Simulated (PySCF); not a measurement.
Compound: C₂H₈B₃N₃.
Numbering: `[CH2:1]=[CH:2][N:3]1[BH:4][NH:5][BH:6][NH:7][BH:8]1` (hydrogens: H9, H10 on C1; H11 on C2; H12 on B4; H13 on N5; H14 on B6; H15 on N7; H16 on B8)

Level: B3LYP/def2-SVPD in PySCF, non-relativistic, on one gas-phase PBE0-D3(BJ)/def2-SVP geometry that isn't relaxed in the solvent. The solvent is an IEF-PCM continuum (van der Waals radii × 1.2), and excitations are vertical TDDFT with non-equilibrium linear response and a frozen core. The model holds no explicit solvent molecules, cavitation or dispersion.

Gas-phase singlets (H = HOMO, L = LUMO):

```tsv
state	E (eV)	λ (nm)	f	leading configurations
S1	5.173	240	0.138	H→L 83%, H→L+1 14%
S2	5.546	224	0.136	H→L+1 82%, H→L 14%
S3	5.905	210	0.005	H→L+2 97%
S4	6.369	195	0.003	H→L+3 88%
S5	6.565	189	0.013	H→L+5 79%
```

**Question.** How does the list change in chloroform (ε = 4.711)?

**Answer.** 
| state | E (eV) | λ (nm) | f | leading configurations | change by rank (eV) |
| --- | --- | --- | --- | --- | --- |
| S1 | 5.157 | 240 | 0.222 | H→L 90% | -0.016 |
| S2 | 5.583 | 222 | 0.157 | H→L+1 88% | +0.037 |
| S3 | 6.035 | 205 | 0.010 | H→L+2 94% | +0.130 |
| S4 | 6.513 | 190 | 0.006 | H→L+3 59%, H→L+5 15% | +0.144 |
| S5 | 6.555 | 189 | 0.054 | H-1→L 82% | -0.010 |

**Question.** How do the frontier levels move from gas to chloroform?

**Answer.** 
| orbital | gas (eV) | solvent (eV) | change (eV) | Löwdin shares, gas | Löwdin shares, solvent |
| --- | --- | --- | --- | --- | --- |
| LUMO+2 | 0.14 | 0.30 | +0.16 | B6 33 %, B4 17 %, B8 15 %, H13 10 % | B6 32 %, B4 20 %, B8 17 %, H13 7 % |
| LUMO+1 | -0.14 | -0.09 | +0.05 | B4 34 %, N3 12 %, N5 12 %, B8 10 % | B4 34 %, N3 12 %, N5 12 %, B8 10 % |
| LUMO | -0.66 | -0.64 | +0.02 | B8 20 %, B6 17 %, C2 12 %, C1 12 % | B8 20 %, B6 16 %, C2 14 %, C1 13 % |
| HOMO | -6.44 | -6.46 | -0.02 | C1 34 %, C2 24 %, N3 20 % | C1 34 %, C2 24 %, N3 21 % |
| HOMO-1 | -8.16 | -8.04 | +0.12 | N7 35 %, N5 34 %, B8 8 %, B4 8 % | N7 34 %, N5 34 %, B8 8 %, B4 8 % |
| HOMO-2 | -9.02 | -8.96 | +0.06 | B8 22 %, H16 19 %, N3 13 %, B4 10 % | B8 22 %, H16 19 %, N3 13 %, B4 10 % |
| HOMO-3 | -9.22 | -9.14 | +0.08 | B6 19 %, H14 14 %, N5 13 %, N7 12 % | B6 22 %, H14 19 %, B4 12 %, N5 12 % |

The HOMO–LUMO gap goes from 5.78 to 5.83 eV.

Cost: of two timed runs behind this (TDDFT B3LYP/def2-SVPD; inputs of 16 atoms), the shorter needed 27 s of wall time and the longer 68 s, on one thread of Arm Neoverse V2. The hosts were shared, so the times are rough.
